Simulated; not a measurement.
Job for B(H)(Cl)2(HNMe2) (C₂H₈BCl₂N), SMILES CNC.ClBCl (of its parts, which are bonded in the computed structure), neutral, multiplicity 1, PBE0-D3(BJ)/def2-SVP.

Input:
```yaml
crystal:
  periodic: [false, false, false]
  atoms:
    - {symbol: B, position_ang: [0.76321485, 0.07265301, 0.07481923]}
    - {symbol: H, position_ang: [1.84940160, -0.37599452, -0.05828276]}
    - {symbol: Cl, position_ang: [0.56185205, 0.87231188, 1.71370567]}
    - {symbol: Cl, position_ang: [0.28669519, 1.15377252, -1.31100188]}
    - {symbol: C, position_ang: [-0.16838957, -2.02710683, -1.08408833]}
    - {symbol: N, position_ang: [-0.31976475, -1.15565213, 0.08473143]}
    - {symbol: C, position_ang: [-1.70614625, -0.68584804, 0.20938243]}
    - {symbol: H, position_ang: [-0.89313386, -2.84096864, -1.05697249]}
    - {symbol: H, position_ang: [-0.32485177, -1.42776256, -1.97954635]}
    - {symbol: H, position_ang: [0.83835854, -2.43705862, -1.11268321]}
    - {symbol: H, position_ang: [-0.09547032, -1.68295675, 0.92888239]}
    - {symbol: H, position_ang: [-2.39242234, -1.52906763, 0.28347334]}
    - {symbol: H, position_ang: [-1.94783885, -0.08543282, -0.66560224]}
    - {symbol: H, position_ang: [-1.78985186, -0.06016423, 1.09578631]}
basis:
  gaussian:
    orbitals: def2-SVP
hamiltonian:
  xc: pbe0
  dispersion: d3bj
relax: {f_tol: 0.002, max_steps: 200}
```

Output:

```
WARN dft: RAYON_NUM_THREADS=1 ignored (pool sized by the plan → 1); use --threads N
Functional definition: PBE0
integrals: 0.11 GiB planned
1444 factors; integrals over basis functions are off by at most 4.5e-4 eV
mean field: 0.71 GiB planned
mean field evaluation 1: about -29390.5507 eV, gradient 4.0e1 eV
mean field evaluation 2: about -29390.2968 eV, gradient 4.2e1 eV
mean field evaluation 4: about -29394.5171 eV, gradient 1.9e0 eV
mean field evaluation 8: about -29394.5922 eV, gradient 1.5e-1 eV
mean field evaluation 16: about -29394.5922 eV, gradient 1.8e-5 eV
mean field -29394.59222386 eV, -1080.2313398567 hartree, gradient 1.8e-5 eV, S^2 0.000000; 0 other end points of the search recorded, 0 dependent functions left out
the calculation of the forces begins
reference -29394.59225119 eV, -1080.2313408609 hartree; 33, 33 occupied and 99, 99 virtual orbitals, 1444 factors
relax step   1: F+E_penalty+E_count = -29394.94367496 eV  Δ(F+E_penalty+E_count) = +0.000e0 eV  max|allowed force component| = 6.547e-1 eV/Å  Δτ_max = 0.0000 Å  (26 SCF iters, accepted)
these checks for a lower state are left out or cut short: starts, cluster_reference, orbital_swaps, neighbouring_geometries, increment
integrals: 0.11 GiB planned
1444 factors; integrals over basis functions are off by at most 4.6e-4 eV
mean field: 0.71 GiB planned
mean field -29394.63766689 eV, -1080.2330098571 hartree, gradient 8.3e-6 eV, S^2 0.000000; 0 other end points of the search recorded, 0 dependent functions left out
the calculation of the forces begins
reference -29394.63769434 eV, -1080.2330108658 hartree; 33, 33 occupied and 99, 99 virtual orbitals, 1444 factors
relax step   2: F+E_penalty+E_count = -29394.98539581 eV  Δ(F+E_penalty+E_count) = -4.172e-2 eV  max|allowed force component| = 1.419e-1 eV/Å  Δτ_max = 0.0810 Å  (28 SCF iters, accepted)
these checks for a lower state are left out or cut short: starts, cluster_reference, orbital_swaps, neighbouring_geometries, increment
integrals: 0.11 GiB planned
1444 factors; integrals over basis functions are off by at most 4.6e-4 eV
mean field: 0.71 GiB planned
mean field -29394.64172649 eV, -1080.2331590449 hartree, gradient 1.0e-5 eV, S^2 0.000000; 0 other end points of the search recorded, 0 dependent functions left out
the calculation of the forces begins
reference -29394.64175398 eV, -1080.2331600549 hartree; 33, 33 occupied and 99, 99 virtual orbitals, 1444 factors
relax step   3: F+E_penalty+E_count = -29394.99051021 eV  Δ(F+E_penalty+E_count) = -5.114e-3 eV  max|allowed force component| = 1.004e-1 eV/Å  Δτ_max = 0.0314 Å  (29 SCF iters, accepted)
these checks for a lower state are left out or cut short: starts, cluster_reference, orbital_swaps, neighbouring_geometries, increment
integrals: 0.11 GiB planned
1444 factors; integrals over basis functions are off by at most 4.6e-4 eV
mean field: 0.71 GiB planned
mean field evaluation 32: about -29394.6421 eV, gradient 3.9e-1 eV
mean field -29394.64237513 eV, -1080.2331828818 hartree, gradient 1.0e-5 eV, S^2 0.000000; 0 other end points of the search recorded, 0 dependent functions left out
the calculation of the forces begins
reference -29394.64240261 eV, -1080.2331838918 hartree; 33, 33 occupied and 99, 99 virtual orbitals, 1444 factors
relax step   4: F+E_penalty+E_count = -29394.99099444 eV  Δ(F+E_penalty+E_count) = -4.842e-4 eV  max|allowed force component| = 4.810e-2 eV/Å  Δτ_max = 0.0067 Å  (23 SCF iters, accepted)
these checks for a lower state are left out or cut short: starts, cluster_reference, orbital_swaps, neighbouring_geometries, increment
integrals: 0.11 GiB planned
1444 factors; integrals over basis functions are off by at most 4.6e-4 eV
mean field: 0.71 GiB planned
mean field -29394.64240014 eV, -1080.2331838009 hartree, gradient 7.2e-6 eV, S^2 0.000000; 0 other end points of the search recorded, 0 dependent functions left out
the calculation of the forces begins
reference -29394.64242762 eV, -1080.2331848106 hartree; 33, 33 occupied and 99, 99 virtual orbitals, 1444 factors
relax step   5: F+E_penalty+E_count = -29394.99110290 eV  Δ(F+E_penalty+E_count) = -1.085e-4 eV  max|allowed force component| = 2.552e-2 eV/Å  Δτ_max = 0.0036 Å  (23 SCF iters, accepted)
these checks for a lower state are left out or cut short: starts, cluster_reference, orbital_swaps, neighbouring_geometries, increment
integrals: 0.11 GiB planned
1444 factors; integrals over basis functions are off by at most 4.6e-4 eV
mean field: 0.71 GiB planned
mean field -29394.64246989 eV, -1080.2331863641 hartree, gradient 1.0e-5 eV, S^2 0.000000; 0 other end points of the search recorded, 0 dependent functions left out
the calculation of the forces begins
reference -29394.64249736 eV, -1080.2331873737 hartree; 33, 33 occupied and 99, 99 virtual orbitals, 1444 factors
relax step   6: F+E_penalty+E_count = -29394.99113859 eV  Δ(F+E_penalty+E_count) = -3.569e-5 eV  max|allowed force component| = 2.115e-3 eV/Å  Δτ_max = 0.0028 Å  (22 SCF iters, accepted)
these checks for a lower state are left out or cut short: starts, cluster_reference, orbital_swaps, neighbouring_geometries, increment
integrals: 0.11 GiB planned
1444 factors; integrals over basis functions are off by at most 4.6e-4 eV
mean field: 0.71 GiB planned
mean field -29394.64247339 eV, -1080.2331864928 hartree, gradient 2.9e-5 eV, S^2 0.000000; 0 other end points of the search recorded, 0 dependent functions left out
the calculation of the forces begins
reference -29394.64250087 eV, -1080.2331875025 hartree; 33, 33 occupied and 99, 99 virtual orbitals, 1444 factors
relax step   7: F+E_penalty+E_count = -29394.99114025 eV  Δ(F+E_penalty+E_count) = -1.660e-6 eV  max|allowed force component| = 4.435e-4 eV/Å  Δτ_max = 0.0009 Å  (19 SCF iters, accepted)
integrals: 0.11 GiB planned
1444 factors; integrals over basis functions are off by at most 4.6e-4 eV
mean field: 0.71 GiB planned
mean field evaluation 64: about -29394.6425 eV, gradient 1.0e-2 eV
mean field -29394.64247339 eV, -1080.2331864928 hartree, gradient 2.9e-5 eV, S^2 0.000000; 1 other end points of the search recorded, 0 dependent functions left out
the calculation of the forces begins
reference -29394.64250087 eV, -1080.2331875025 hartree; 33, 33 occupied and 99, 99 virtual orbitals, 1444 factors
Total energy: -29394.99116772 eV, -1080.2460007732 hartree
Atom 0 at     0.752118     0.074376     0.070694 Å, force     0.000214     0.000100     0.000372 eV/Å
Atom 1 at     1.832532    -0.455668    -0.077466 Å, force    -0.000138     0.000065     0.000035 eV/Å
Atom 2 at     0.605820     0.865284     1.730208 Å, force     0.000150    -0.000035    -0.000074 eV/Å
Atom 3 at     0.321272     1.188931    -1.329065 Å, force    -0.000186     0.000100    -0.000325 eV/Å
Atom 4 at    -0.155987    -2.024107    -1.085496 Å, force     0.000152    -0.000066    -0.000213 eV/Å
Atom 5 at    -0.340392    -1.134301     0.072258 Å, force    -0.000124    -0.000443     0.000174 eV/Å
Atom 6 at    -1.738269    -0.686854     0.213526 Å, force    -0.000315     0.000074    -0.000219 eV/Å
Atom 7 at    -0.864560    -2.863550    -1.044690 Å, force     0.000003     0.000099     0.000139 eV/Å
Atom 8 at    -0.320528    -1.434550    -1.996409 Å, force     0.000162    -0.000026    -0.000234 eV/Å
Atom 9 at     0.875382    -2.396608    -1.089858 Å, force     0.000041    -0.000073     0.000034 eV/Å
Atom 10 at    -0.092217    -1.648158     0.922331 Å, force    -0.000132    -0.000062    -0.000140 eV/Å
Atom 11 at    -2.409956    -1.553622     0.286683 Å, force     0.000301     0.000217     0.000257 eV/Å
Atom 12 at    -1.992707    -0.077707    -0.662217 Å, force     0.000109     0.000190     0.000147 eV/Å
Atom 13 at    -1.810856    -0.062743     1.112105 Å, force    -0.000237    -0.000139     0.000047 eV/Å
Dipole moment:    -0.651800    -1.148716    -0.087402 e Å
```

Self-consistency was reached.
